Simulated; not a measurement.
Results at the PBE0-D4/def2-TZVP geometry: LUMO energy (B3LYP/def2-TZVPP) -1.13 eV; HOMO energy (ωB97M-V/def2-TZVPP) -10.43 eV; LUMO energy (ωB97M-V/def2-TZVPP) 0.90 eV.

Each molecule was computed in one conformer, which needn't be the lowest.

Q: Which molecule gave them?
A. `N=C1[SiH2]S1`
B. `BO[SiH2][GeH2][F]`
C. `C[Si]1(Cl)[SiH2][SiH2]1`
D. `CNC(N)=O`

A: B. The others give `N=C1[SiH2]S1`: -1.21, -9.28, 0.87; `C[Si]1(Cl)[SiH2][SiH2]1`: -1.50, -8.60, 0.47; `CNC(N)=O`: 0.36, -9.62, 2.11.

B3LYP here is the variant with VWN-RPA as its local correlation; programs differ in this.

Wall time of a run on species here: PBE0-D4/def2-TZVP vibrational analysis, 89 s. It ran on 2 threads of Arm Neoverse V2. Shared host; development build.
